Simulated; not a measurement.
The numbers below are computed, except where a source is named.
Initial-state core-level shifts of the berkelium ion Bk2+ when its valence configuration changes from [Rn] 5f9. Level of theory: scalar-relativistic Kohn-Sham, PBE, spin-polarised, spherical densities, point nucleus; open shells are filled with parallel spins first (spin-orbit coupling, left out, can overturn this in heavy ions) (a radial shooting solver on a logarithmic mesh with Libxc functionals). Shifts are changes of the shell-averaged eigenvalues in eV (positive: less bound).

valence           1s       3s       3p       5d
5f8.5 7p0.5   -3.880   -4.135   -4.135   -3.952
5f8 7p1       -7.940   -8.483   -8.483   -8.058
5f8.5 6d0.5   -2.347   -2.603   -2.604   -2.394
5f8 7s1       -6.395   -6.962   -6.963   -6.528
5f8 6d1       -4.781   -5.319   -5.320   -4.856
5f7.5 6d1.5   -7.293   -8.138   -8.140   -7.373
5f7 6d1 7s1  -11.642  -12.856  -12.857  -11.752

Cost: 8 timed runs behind this took 0.42 to 0.44 s of wall time each (median 0.42 s), on one thread (processor not recorded).
